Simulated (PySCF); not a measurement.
Field gradients from PBE0/pcSseg-1 densities (PySCF, non-relativistic) at GFN2-xTB geometries, isolated species, one conformer each; χzz is the principal value of largest magnitude, with Q(14N) = 0.02044 b, Q(17O) = −0.0256 b, Q(35Cl) = −0.0817 b. GFN2-xTB bond lengths can be off by several hundredths of an ångström, more for odd bonds, and the gradients follow them. The small basis limits the accuracy of the gradients.

**Question.** Rank these 14N sites by the size of the quadrupole coupling, smallest first.
A. The nitrile nitrogen of `C/C=C(/C)[C@@H](CC#N)OC`
B. N7 (pyrrole-type nitrogen) in `[CH2:1]=[CH:2][c:3]1[n:4][n:5][cH:6][n:7]1[CH:8]=[CH2:9]`
C. N6 (pyridine-type nitrogen) in `[CH2:1]=[N:2][c:3]1[n:4][cH:5][n:6][nH:7]1`
D. The imine nitrogen of `[H]/N=C1\C=CC[C@@H]1CCOC`
E. The secondary amine nitrogen of `O[Si@@H](OC[SiH3])[C@H]1CCN1`
F. N6 (pyrrole-type nitrogen) in `[CH:1]#[C:2][c:3]1[n:4][n:5][n:6]([CH3:7])[c:8]1[CH3:9]`

**Answer.** B (2.579 MHz), F (2.978 MHz), D (4.425 MHz), A (4.627 MHz), C (5.181 MHz), E (5.601 MHz).

**Question.** These 17O couplings (χzz in MHz, η) are listed in rising order: (-11.40, 0.65); (-10.41, 0.33); (-8.546, 0.57); (9.489, 0.32); (11.92, 0.51). Assign them to: O10 (ketone oxygen) in `[CH3:1][CH2:2][C@@H:3]1[O:4][CH2:5][C@@H:6]([Cl:7])[CH2:8][C:9]1=[O:10]`; O9 (carbonyl oxygen) in `[CH2:1]=[CH:2]/[C:3]([CH3:4])=[C:5](\[O:6][CH3:7])[C:8](=[O:9])[Cl:10]`; O3 (silyl ether oxygen) in `[OH:1][Si@@H:2]([O:3][CH2:4][SiH3:5])[C@H:6]1[CH2:7][CH2:8][NH:9]1`; O3 (ether oxygen) in `[CH2:1]=[C:2]([O:3][CH3:4])[Si@H:5]([OH:6])[SiH2:7][NH:8][CH3:9]`; O5 (silanol oxygen) in `[CH2:1]=[C:2]([CH2:3][Si@@H:4]([OH:5])[NH:6][SiH3:7])[O:8][CH3:9]`.

**Answer.** -11.40 MHz, η 0.65: O3 (ether oxygen) in `[CH2:1]=[C:2]([O:3][CH3:4])[Si@H:5]([OH:6])[SiH2:7][NH:8][CH3:9]`; -10.41 MHz, η 0.33: O3 (silyl ether oxygen) in `[OH:1][Si@@H:2]([O:3][CH2:4][SiH3:5])[C@H:6]1[CH2:7][CH2:8][NH:9]1`; -8.546 MHz, η 0.57: O5 (silanol oxygen) in `[CH2:1]=[C:2]([CH2:3][Si@@H:4]([OH:5])[NH:6][SiH3:7])[O:8][CH3:9]`; 9.489 MHz, η 0.32: O9 (carbonyl oxygen) in `[CH2:1]=[CH:2]/[C:3]([CH3:4])=[C:5](\[O:6][CH3:7])[C:8](=[O:9])[Cl:10]`; 11.92 MHz, η 0.51: O10 (ketone oxygen) in `[CH3:1][CH2:2][C@@H:3]1[O:4][CH2:5][C@@H:6]([Cl:7])[CH2:8][C:9]1=[O:10]`.

**Question.** These 35Cl couplings (χzz in MHz, η) are listed in rising order: (-79.08, 0.04); (-74.34, 0.02); (-63.66, 0.33). Assign them to: the alkyl chlorine of `CC[C@@H]1OC[C@@H](Cl)CC1=O`; the chlorine bonded to C of `C=C/C(C)=C(\OC)C(=O)Cl`; the alkyl chlorine of `CC[SiH2][C@@H](F)[Si@@H](F)CCl`.

**Answer.** -79.08 MHz, η 0.04: the alkyl chlorine of `CC[SiH2][C@@H](F)[Si@@H](F)CCl`; -74.34 MHz, η 0.02: the alkyl chlorine of `CC[C@@H]1OC[C@@H](Cl)CC1=O`; -63.66 MHz, η 0.33: the chlorine bonded to C of `C=C/C(C)=C(\OC)C(=O)Cl`.

All sites together:

| nucleus | site | Vzz (au) | η | χzz (MHz) |
| --- | --- | --- | --- | --- |
| 14N | the imine nitrogen of [H]/N=C1\C=CC[C@@H]1CCOC | -0.921 | 0.17 | -4.425 |
| 14N | N6 (pyrrole-type nitrogen) in [CH:1]#[C:2][c:3]1[n:4][n:5][n:6]([CH3:7])[c:8]1[CH3:9] | -0.620 | 0.31 | -2.978 |
| 14N | the nitrile nitrogen of C/C=C(/C)[C@@H](CC#N)OC | -0.963 | 0.05 | -4.627 |
| 14N | the secondary amine nitrogen of O[Si@@H](OC[SiH3])[C@H]1CCN1 | -1.166 | 0.06 | -5.601 |
| 14N | N7 (pyrrole-type nitrogen) in [CH2:1]=[CH:2][c:3]1[n:4][n:5][cH:6][n:7]1[CH:8]=[CH2:9] | -0.537 | 0.23 | -2.579 |
| 14N | N6 (pyridine-type nitrogen) in [CH2:1]=[N:2][c:3]1[n:4][cH:5][n:6][nH:7]1 | -1.079 | 0.55 | -5.181 |
| 17O | O10 (ketone oxygen) in [CH3:1][CH2:2][C@@H:3]1[O:4][CH2:5][C@@H:6]([Cl:7])[CH2:8][C:9]1=[O:10] | -1.981 | 0.51 | 11.92 |
| 17O | O9 (carbonyl oxygen) in [CH2:1]=[CH:2]/[C:3]([CH3:4])=[C:5](\[O:6][CH3:7])[C:8](=[O:9])[Cl:10] | -1.578 | 0.32 | 9.489 |
| 17O | O3 (silyl ether oxygen) in [OH:1][Si@@H:2]([O:3][CH2:4][SiH3:5])[C@H:6]1[CH2:7][CH2:8][NH:9]1 | 1.730 | 0.33 | -10.41 |
| 17O | O3 (ether oxygen) in [CH2:1]=[C:2]([O:3][CH3:4])[Si@H:5]([OH:6])[SiH2:7][NH:8][CH3:9] | 1.896 | 0.65 | -11.40 |
| 17O | O5 (silanol oxygen) in [CH2:1]=[C:2]([CH2:3][Si@@H:4]([OH:5])[NH:6][SiH3:7])[O:8][CH3:9] | 1.421 | 0.57 | -8.546 |
| 35Cl | the alkyl chlorine of CC[C@@H]1OC[C@@H](Cl)CC1=O | 3.872 | 0.02 | -74.34 |
| 35Cl | the chlorine bonded to C of C=C/C(C)=C(\OC)C(=O)Cl | 3.316 | 0.33 | -63.66 |
| 35Cl | the alkyl chlorine of CC[SiH2][C@@H](F)[Si@@H](F)CCl | 4.120 | 0.04 | -79.08 |

Cost: 11 timed runs behind this (PBE0/pcSseg-1 NMR shielding; inputs of 11 to 23 atoms) needed 30 s to 3.4 min of wall time each (median 81 s), on one thread of various AMD EPYC, Arm Neoverse and Intel Xeon processors (where recorded). Some hosts were shared with other jobs.
